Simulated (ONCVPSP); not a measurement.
**protactinium (Pa): excitation energies, all-electron against ONCV**

protactinium, optimised norm-conserving Vanderbilt (ONCV), made with ONCVPSP 4.0.1 (PBEsol, scalar-relativistic). Core [Xe] 4f14 5d10, reference 5f2 6s2 6p6 6d1 7s1.75 (charge +0.25). Waves: 6s+7s: rc 2.00 bohr, ncon 5, nbas 10, qcut 4.7 1/bohr, 2 projectors; 6p: rc 3.15 bohr, ncon 4, nbas 8, qcut 5.3 1/bohr, 2 projectors, debl 2.2 Ha; 6d: rc 4.00 bohr, ncon 4, nbas 9, qcut 4.7 1/bohr, 2 projectors, debl 2.9 Ha; 5f: rc 1.95 bohr, ncon 5, nbas 10, qcut 10.3 1/bohr, 2 projectors, debl 3.3 Ha. Local part: polynomial inside 1.35 bohr (lpopt 5, dvloc0 0 Ha). Core correction: none.

Energies are relative to the spin-unpolarised reference configuration 5f2 6s2 6p6 6d1 7s1.75; without spin polarisation the order of configurations can differ from experiment.

(1) Give the all-electron excitation energy and the error of the potential for: 5f2 6s2 6p6 6d1 7s2; 5f2 6s2 6p6 6d1 7s1; 5f2 6s2 6p6 6d1 7s0; 5f2 6s1 6p6 6d1 7s2.

Note: ghosts flagged at negative energy: s at -110.7 eV; GHOST(+) flagged for p at 24.2 eV, d at 96.0 eV. A true bound ghost makes a file unfit for plane-wave use.

Answers

(1)

```tsv
valence configuration	charge	ΔE all-electron (eV)	error AE − PS (meV)
5f2 6s2 6p6 6d1 7s2	0	-1.195	+0.7
5f2 6s2 6p6 6d1 7s1	+1	5.433	-2.9
5f2 6s2 6p6 6d1 7s0	+2	17.245	-7.7
5f2 6s1 6p6 6d1 7s2	+1	49.434	-20
```

The ONCVPSP run behind this took 7.9 s of wall time on one thread (processor not recorded).
